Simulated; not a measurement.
Md V, 97 electrons, occupied as [Hg] 5f11 6p5.5 6f0.5 (fractional occupations, a model configuration). Calculated with a radial shooting solver on a logarithmic mesh with Libxc functionals: Dirac Kohn-Sham, AM05, spin-unpolarised, spherical densities, point nucleus; open shells are shared between the two j in proportion to 2j + 1.

Unscreened Slater integrals over Kohn-Sham orbitals (hartree). Large and small components are both included.

| integral | value |
|---|---|
| F0(6f7/2,6f7/2) | 0.23688 |
| F2(6f7/2,6f7/2) | 0.12955 |
| F4(6f7/2,6f7/2) | 0.087160 |
| F6(6f7/2,6f7/2) | 0.064782 |
| F0(6f7/2,6f5/2) | 0.23820 |
| F2(6f7/2,6f5/2) | 0.13018 |
| F4(6f7/2,6f5/2) | 0.087515 |
| G2(6f7/2,6f5/2) | 0.13014 |
| G4(6f7/2,6f5/2) | 0.087497 |
| G6(6f7/2,6f5/2) | 0.065007 |
| F0(6f7/2,5f7/2) | 0.30436 |
| F2(6f7/2,5f7/2) | 0.048946 |
| F4(6f7/2,5f7/2) | 0.019366 |
| F6(6f7/2,5f7/2) | 0.011708 |
| G0(6f7/2,5f7/2) | 0.012720 |
| G2(6f7/2,5f7/2) | 0.014326 |
| G4(6f7/2,5f7/2) | 0.011218 |
| G6(6f7/2,5f7/2) | 0.0088167 |
| F0(6f7/2,5f5/2) | 0.30486 |
| F2(6f7/2,5f5/2) | 0.047680 |
| F4(6f7/2,5f5/2) | 0.018803 |
| G2(6f7/2,5f5/2) | 0.014252 |
| G4(6f7/2,5f5/2) | 0.011092 |
| G6(6f7/2,5f5/2) | 0.0087046 |
| F0(6f5/2,6f5/2) | 0.23955 |
| F2(6f5/2,6f5/2) | 0.13089 |
| F4(6f5/2,6f5/2) | 0.087932 |
| F0(6f5/2,5f7/2) | 0.30731 |
| F2(6f5/2,5f7/2) | 0.049792 |
| F4(6f5/2,5f7/2) | 0.019561 |
| G2(6f5/2,5f7/2) | 0.013951 |
| G4(6f5/2,5f7/2) | 0.011002 |
| G6(6f5/2,5f7/2) | 0.0086650 |
| F0(6f5/2,5f5/2) | 0.30780 |
| F2(6f5/2,5f5/2) | 0.048459 |
| F4(6f5/2,5f5/2) | 0.018946 |
| G0(6f5/2,5f5/2) | 0.012292 |
| G2(6f5/2,5f5/2) | 0.013847 |
| G4(6f5/2,5f5/2) | 0.010857 |
| F0(5f7/2,5f7/2) | 0.90157 |
| F2(5f7/2,5f7/2) | 0.45139 |
| F4(5f7/2,5f7/2) | 0.29629 |
| F6(5f7/2,5f7/2) | 0.21816 |
| F0(5f7/2,5f5/2) | 0.91273 |
| F2(5f7/2,5f5/2) | 0.45698 |
| F4(5f7/2,5f5/2) | 0.30007 |
| G2(5f7/2,5f5/2) | 0.45615 |
| G4(5f7/2,5f5/2) | 0.29962 |
| G6(5f7/2,5f5/2) | 0.22069 |
| F0(5f5/2,5f5/2) | 0.92433 |
| F2(5f5/2,5f5/2) | 0.46316 |
| F4(5f5/2,5f5/2) | 0.30435 |

Time and hardware: the run behind this took 0.23 s (wall time) on one thread (processor not recorded).
